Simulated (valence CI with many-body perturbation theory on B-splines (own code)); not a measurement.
**Th⁷⁵⁺: electric-dipole lines**

Calculated by configuration interaction combined with many-body perturbation theory (CI+MBPT): five valence electrons over a frozen Dirac-Fock core [Ne], a basis of 9 s, 9 p, 8 d, 6 f, 3 g, 1 h functions for each j, with the one-electron correlation potential Σ1 (screened to all orders), the two-electron term Σ2, the three-electron term Σ3, Breit, model QED; selected single and double excitations, second order for the rest (own B-spline code, finite nucleus).

No measured spectrum was set against this ion. As an estimate, large intervals hold to a few tenths of a per cent, small ones and those within an open d or f shell to about a per cent. Among the levels kept, up to 620 cm⁻¹ of a level comes from second order outside the variational space, and about a tenth of that is noise between levels of different J, which matters for small intervals.

Lines 1 to 50 of 245 in falling wavelength, among levels below 14558 × 10³ cm⁻¹, chosen from the strongest by gf and those to the six lowest levels. Wavelengths and rates use the calculated energies. Electric multipoles are in the length gauge, E1 and E2 with the static RPA response of the core. Weak lines are less certain than strong ones. Lines between different terms over intervals too small for the method are left out, as are lines whose strength nearly cancels. The highest levels of a list are the least certain.

Levels are named by their leading jj configuration (3d3/2^4 stands for four electrons in 3d with j = 3/2), which in mixed levels can hold well under half, so a name can repeat and another be missing. Letters in brackets count levels of one name in rising energy.

```tsv
λ vac (nm)	Upper	Lower	A (s⁻¹)	S (a.u.) with core polarisation	S without
7.455	(3s 3p1/2^2 3p3/2 3d3/2) J=5/2 [a]	(3s^2 3p1/2 3p3/2 3d3/2) J=3/2 [b]	3.02e+09	3.71e-03	3.76e-03
7.336	(3s 3p1/2^2 3d3/2^2) J=3/2	(3s^2 3p1/2 3d3/2^2) J=3/2	2.72e+09	2.12e-03	2.15e-03
6.798	(3s 3p1/2^2 3d3/2^2) J=5/2	(3s^2 3p1/2 3d3/2^2) J=3/2	1.12e+10	1.04e-02	1.06e-02
6.161	(3s 3p1/2^2 3p3/2 3d3/2) J=7/2	(3s^2 3p1/2 3p3/2 3d3/2) J=5/2 [b]	1.50e+10	1.39e-02	1.41e-02
6.134	(3s 3p1/2^2 3p3/2 3d3/2) J=3/2 [b]	(3s^2 3p1/2 3p3/2 3d3/2) J=3/2 [b]	7.37e+09	3.36e-03	3.40e-03
6.021	(3s 3p1/2^2 3p3/2 3d3/2) J=3/2 [b]	(3s^2 3p1/2 3p3/2 3d3/2) J=1/2 [b]	4.51e+09	1.94e-03	1.97e-03
5.736	(3s 3p1/2^2 3d3/2^2) J=1/2	(3s^2 3p1/2 3d3/2^2) J=1/2	4.01e+10	7.47e-03	7.56e-03
5.539	(3s 3p1/2^2 3p3/2 3d3/2) J=1/2 [b]	(3s^2 3p1/2 3p3/2 3d3/2) J=1/2 [b]	1.74e+10	2.91e-03	2.95e-03
5.511	(3s 3p1/2^2 3p3/2 3d5/2) J=7/2 [a]	(3s^2 3p1/2 3p3/2 3d5/2) J=7/2 [b]	1.33e+10	8.81e-03	8.93e-03
5.500	(3s 3p1/2^2 3p3/2 3d5/2) J=9/2	(3s^2 3p1/2 3p3/2 3d5/2) J=9/2	2.05e+10	1.68e-02	1.71e-02
5.460	(3s 3p1/2^2 3p3/2 3d3/2) J=5/2 [a]	(3s^2 3p1/2 3p3/2 3d3/2) J=7/2	4.30e+09	2.07e-03	2.10e-03
5.441	(3s 3p1/2^2 3p3/2^2) J=5/2	(3s^2 3p1/2 3p3/2^2) J=5/2	1.81e+10	8.65e-03	8.77e-03
5.425	(3s 3p1/2^2 3d3/2^2) J=3/2	(3s^2 3p1/2 3d3/2^2) J=5/2	1.45e+10	4.58e-03	4.64e-03
5.410	(3s 3p1/2^2 3p3/2 3d5/2) J=7/2 [a]	(3s^2 3p1/2 3p3/2 3d5/2) J=5/2 [b]	2.02e+10	1.26e-02	1.28e-02
5.365	(3s 3p1/2^2 3p3/2 3d3/2) J=5/2 [b]	(3s^2 3p1/2 3p3/2 3d3/2) J=5/2 [b]	5.51e+09	2.52e-03	2.55e-03
5.214	(3s 3p1/2^2 3p3/2 3d3/2) J=3/2 [a]	(3s^2 3p1/2 3p3/2 3d3/2) J=3/2 [a]	1.29e+10	3.61e-03	3.66e-03
5.178	(3s 3p1/2^2 3p3/2 3d3/2) J=3/2 [a]	(3s^2 3p1/2 3p3/2 3d3/2) J=1/2 [a]	6.42e+09	1.76e-03	1.78e-03
5.162	(3s 3p1/2^2 3p3/2^2) J=3/2	(3s^2 3p1/2 3p3/2^2) J=1/2	4.35e+07	1.18e-05	1.19e-05
5.139	(3s 3p1/2^2 3p3/2 3d5/2) J=9/2	(3s^2 3p1/2 3p3/2 3d5/2) J=7/2 [a]	4.63e+10	3.10e-02	3.14e-02
5.134	(3s 3p1/2^2 3p3/2 3d3/2) J=1/2 [a]	(3s^2 3p1/2 3p3/2 3d3/2) J=3/2 [a]	2.24e+10	2.99e-03	3.03e-03
5.131	(3s 3p1/2^2 3p3/2 3d3/2) J=7/2	(3s^2 3p1/2 3p3/2 3d3/2) J=7/2	2.89e+10	1.54e-02	1.56e-02
5.125	(3s 3p1/2^2 3d3/2^2) J=5/2	(3s^2 3p1/2 3d3/2^2) J=5/2	2.96e+10	1.18e-02	1.19e-02
5.123	(3s 3p1/2^2 3p3/2 3d5/2) J=5/2 [a]	(3s^2 3p1/2 3p3/2 3d5/2) J=5/2 [a]	2.96e+10	1.18e-02	1.20e-02
5.122	(3s 3p1/2^2 3p3/2^2) J=5/2	(3s^2 3p1/2 3p3/2^2) J=3/2	3.02e+10	1.20e-02	1.22e-02
5.118	(3s 3p1/2^2 3p3/2 3d3/2) J=5/2 [a]	(3s^2 3p1/2 3p3/2 3d3/2) J=5/2 [a]	2.82e+10	1.12e-02	1.13e-02
5.099	(3s 3p1/2^2 3p3/2 3d3/2) J=1/2 [a]	(3s^2 3p1/2 3p3/2 3d3/2) J=1/2 [a]	2.74e+10	3.58e-03	3.63e-03
5.081	(3s^2 3p1/2 3d3/2^2) J=5/2	(3s^2 3p1/2 3p3/2 3d3/2) J=3/2 [b]	6.15e+09	2.39e-03	2.42e-03
5.076	(3s 3p1/2^2 3p3/2 3d5/2) J=7/2 [b]	(3s^2 3p1/2 3p3/2 3d5/2) J=7/2 [b]	7.40e+09	3.82e-03	3.88e-03
5.069	(3s 3p1/2^2 3p3/2 3d3/2) J=3/2 [a]	(3s^2 3p1/2 3p3/2 3d3/2) J=5/2 [a]	2.43e+10	6.24e-03	6.33e-03
5.032	(3s 3p1/2^2 3p3/2 3d5/2) J=5/2 [a]	(3s^2 3p1/2 3p3/2 3d5/2) J=3/2 [a]	4.22e+10	1.59e-02	1.61e-02
5.017	(3s 3p1/2^2 3p3/2^2) J=1/2	(3s^2 3p1/2 3p3/2^2) J=1/2	5.77e+10	7.19e-03	7.29e-03
5.001	(3s 3p1/2^2 3p3/2 3d5/2) J=1/2	(3s^2 3p1/2 3p3/2 3d5/2) J=3/2 [b]	5.51e+10	6.80e-03	6.89e-03
4.990	(3s 3p1/2^2 3p3/2 3d5/2) J=7/2 [b]	(3s^2 3p1/2 3p3/2 3d5/2) J=5/2 [b]	1.73e+10	8.47e-03	8.58e-03
4.963	(3s 3p1/2^2 3p3/2 3d5/2) J=3/2 [b]	(3s^2 3p1/2 3p3/2 3d5/2) J=1/2	3.72e+10	8.98e-03	9.09e-03
4.910	(3s 3p1/2^2 3d3/2^2) J=3/2	(3s 3p1/2^2 3p3/2 3d3/2) J=1/2 [b]	5.79e+09	1.35e-03	1.37e-03
4.886	(3s 3p1/2^2 3p3/2 3d5/2) J=3/2 [b]	(3s^2 3p1/2 3p3/2 3d5/2) J=3/2 [b]	4.84e+10	1.11e-02	1.13e-02
4.870	(3s 3p1/2^2 3p3/2 3d3/2) J=3/2 [a]	(3s 3p1/2^2 3p3/2^2) J=1/2	4.91e+09	1.12e-03	1.13e-03
4.845	(3s 3p1/2^2 3p3/2 3d5/2) J=3/2 [a]	(3s^2 3p1/2 3p3/2 3d5/2) J=5/2 [a]	5.26e+10	1.18e-02	1.20e-02
4.828	(3s 3p1/2^2 3p3/2 3d3/2) J=7/2	(3s^2 3p1/2 3p3/2 3d3/2) J=5/2 [a]	7.78e+09	3.45e-03	3.50e-03
4.827	(3s 3p1/2^2 3p3/2 3d5/2) J=7/2 [a]	(3s^2 3p1/2 3p3/2 3d5/2) J=9/2	1.61e+10	7.17e-03	7.26e-03
4.800	(3s 3p1/2^2 3p3/2 3d3/2) J=1/2 [a]	(3s 3p1/2^2 3p3/2^2) J=1/2	1.69e+10	1.84e-03	1.86e-03
4.784	(3s 3p1/2^2 3p3/2 3d3/2) J=5/2 [a]	(3s 3p1/2^2 3p3/2^2) J=3/2	2.26e+10	7.32e-03	7.41e-03
4.764	(3s 3p1/2^2 3p3/2 3d5/2) J=3/2 [a]	(3s^2 3p1/2 3p3/2 3d5/2) J=3/2 [a]	1.50e+10	3.21e-03	3.25e-03
4.763	(3s 3p1/2^2 3p3/2^2) J=3/2	(3s^2 3p1/2 3p3/2^2) J=5/2	4.46e+10	9.51e-03	9.64e-03
4.753	(3s 3p1/2^2 3p3/2 3d5/2) J=5/2 [b]	(3s^2 3p1/2 3p3/2 3d5/2) J=7/2 [b]	4.98e+10	1.58e-02	1.60e-02
4.741	(3s 3p1/2^2 3p3/2 3d3/2) J=3/2 [a]	(3s 3p1/2^2 3p3/2^2) J=3/2	1.46e+10	3.07e-03	3.11e-03
4.735	(3s 3p1/2^2 3d3/2^2) J=3/2	(3s 3p1/2^2 3p3/2 3d3/2) J=5/2 [b]	6.95e+10	1.46e-02	1.48e-02
4.727	(3s^2 3p1/2 3p3/2 3d3/2) J=1/2 [a]	(3s^2 3p1/2 3p3/2^2) J=1/2	1.25e+10	1.30e-03	1.31e-03
4.704	(3s^2 3p1/2 3d3/2 3d5/2) J=5/2 [a]	(3s^2 3p1/2 3p3/2 3d5/2) J=3/2 [b]	4.65e+09	1.43e-03	1.45e-03
4.698	(3s^2 3p1/2 3p3/2 3d3/2) J=3/2 [a]	(3s^2 3p1/2 3p3/2^2) J=1/2	5.12e+09	1.05e-03	1.06e-03
```

The calculation behind this took 3 min of wall time on one thread of Arm Neoverse V1. The host was shared, so the time is rough.
